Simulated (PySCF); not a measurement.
Isomers of C5H8OS.

All values: PBE0/def2-SVPD (PySCF) at GFN2-xTB geometries, gas phase, one conformer each. Core orbitals are frozen in the response; Δα² is half the sum of the squared differences of the principal polarisabilities.

(1) Rank by polarisability anisotropy Δα, highest first.
A. `[CH2:1]=[CH:2]/[CH:3]=[CH:4]\[S@@:5]([CH3:6])=[O:7]` with C1–C2–C3–C4 -176°, C3–C4–S5–C6 89°
B. `[CH2:1]=[CH:2][CH2:3][O:4][C:5]([CH3:6])=[S:7]` with C1–C2–C3–O4 136°, C2–C3–O4–C5 177°, C3–O4–C5–C6 180°
C. `[CH3:1][O:2][C@H:3]1[CH2:4][CH:5]=[CH:6][S:7]1` with C1–O2–C3–C4 173°, O2–C3–C4–C5 107°, C3–C4–C5–C6 10°, C5–C6–S7–C3 -7°, O2–C3–S7–C6 -107°
D. `[CH3:1][C@@H:2]1[CH2:3][CH:4]=[CH:5][S@@:6]1=[O:7]` with C1–C2–C3–C4 -147°, C2–C3–C4–C5 16°, C4–C5–S6–O7 92°, C1–C2–S6–C5 148°
E. `[CH3:1][C:2]1=[CH:3][S@:4](=[O:5])[CH2:6][CH2:7]1` with C2–C3–S4–O5 90°, C3–S4–C6–C7 26°, S4–C6–C7–C2 -29°, C1–C2–C7–C6 -163°

(2) Rank by mean static polarisability, highest first.
A. `[CH3:1][C:2]1=[CH:3][S@:4](=[O:5])[CH2:6][CH2:7]1` with C2–C3–S4–O5 90°, C3–S4–C6–C7 26°, S4–C6–C7–C2 -29°, C1–C2–C7–C6 -163°
B. `[CH2:1]=[CH:2]/[CH:3]=[CH:4]\[S@@:5]([CH3:6])=[O:7]` with C1–C2–C3–C4 -176°, C3–C4–S5–C6 89°
C. `[O:1]=[C:2]1[CH2:3][CH2:4][S:5][CH2:6][CH2:7]1` with O1–C2–C3–C4 -118°, C2–C3–C4–S5 -63°, C3–C4–S5–C6 59°, C4–S5–C6–C7 -59°
D. `[CH2:1]=[CH:2][CH2:3][O:4][C:5]([CH3:6])=[S:7]` with C1–C2–C3–O4 136°, C2–C3–O4–C5 177°, C3–O4–C5–C6 180°

(3) Rank by dipole moment, lowest first.
A. `[O:1]=[C:2]1[CH2:3][CH2:4][S:5][CH2:6][CH2:7]1` with O1–C2–C3–C4 -118°, C2–C3–C4–S5 -63°, C3–C4–S5–C6 59°, C4–S5–C6–C7 -59°
B. `[CH2:1]=[CH:2][CH2:3][O:4][C:5]([CH3:6])=[S:7]` with C1–C2–C3–O4 136°, C2–C3–O4–C5 177°, C3–O4–C5–C6 180°
C. `[CH3:1][C:2]1=[CH:3][S@:4](=[O:5])[CH2:6][CH2:7]1` with C2–C3–S4–O5 90°, C3–S4–C6–C7 26°, S4–C6–C7–C2 -29°, C1–C2–C7–C6 -163°
D. `[CH3:1][O:2][C@H:3]1[CH2:4][CH:5]=[CH:6][S:7]1` with C1–O2–C3–C4 173°, O2–C3–C4–C5 107°, C3–C4–C5–C6 10°, C5–C6–S7–C3 -7°, O2–C3–S7–C6 -107°
E. `[CH2:1]=[CH:2]/[CH:3]=[CH:4]\[S@@:5]([CH3:6])=[O:7]` with C1–C2–C3–C4 -176°, C3–C4–S5–C6 89°
F. `[CH3:1][C@@H:2]1[CH2:3][CH:4]=[CH:5][S@@:6]1=[O:7]` with C1–C2–C3–C4 -147°, C2–C3–C4–C5 16°, C4–C5–S6–O7 92°, C1–C2–S6–C5 148°

## Answers

(1) A (9.10 Å³), B (6.15 Å³), E (4.28 Å³), C (3.99 Å³), D (3.36 Å³).

(2) B (13.71 Å³), D (13.12 Å³), A (12.02 Å³), C (11.69 Å³).

(3) D (1.14 D), A (1.46 D), B (2.37 D), F (4.17 D), E (4.35 D), C (4.75 D).

All values together:

```
              SMILES  μ (D)  HOMO (eV)  LUMO (eV)  α (Å³)  Δα (Å³)
          O=C1CCSCC1   1.46      -6.74      -0.80   11.69     3.21
      CO[C@H]1CC=CS1   1.14      -6.03       0.29   12.18     3.99
  C=C/C=C\[S@@](C)=O   4.35      -6.71      -1.57   13.71     9.10
         C=CCOC(C)=S   2.37      -6.51      -1.33   13.12     6.15
    CC1=C[S@](=O)CC1   4.75      -6.58      -0.60   12.02     4.28
C[C@@H]1CC=C[S@@]1=O   4.17      -6.65      -0.75   11.79     3.36
```

Conformers: `[O:1]=[C:2]1[CH2:3][CH2:4][S:5][CH2:6][CH2:7]1` with O1–C2–C3–C4 -118°, C2–C3–C4–S5 -63°, C3–C4–S5–C6 59°, C4–S5–C6–C7 -59°; `[CH3:1][O:2][C@H:3]1[CH2:4][CH:5]=[CH:6][S:7]1` with C1–O2–C3–C4 173°, O2–C3–C4–C5 107°, C3–C4–C5–C6 10°, C5–C6–S7–C3 -7°, O2–C3–S7–C6 -107°; `[CH2:1]=[CH:2]/[CH:3]=[CH:4]\[S@@:5]([CH3:6])=[O:7]` with C1–C2–C3–C4 -176°, C3–C4–S5–C6 89°; `[CH2:1]=[CH:2][CH2:3][O:4][C:5]([CH3:6])=[S:7]` with C1–C2–C3–O4 136°, C2–C3–O4–C5 177°, C3–O4–C5–C6 180°; `[CH3:1][C:2]1=[CH:3][S@:4](=[O:5])[CH2:6][CH2:7]1` with C2–C3–S4–O5 90°, C3–S4–C6–C7 26°, S4–C6–C7–C2 -29°, C1–C2–C7–C6 -163°; `[CH3:1][C@@H:2]1[CH2:3][CH:4]=[CH:5][S@@:6]1=[O:7]` with C1–C2–C3–C4 -147°, C2–C3–C4–C5 16°, C4–C5–S6–O7 92°, C1–C2–S6–C5 148°.

Run times: 6 timed runs behind this (TDDFT PBE0/def2-SVPD; inputs of 15 atoms) needed 29 to 81 s of wall time each (median 35 s), on one thread of various Arm Neoverse and Intel Xeon processors (where recorded). Some hosts were shared with other jobs.
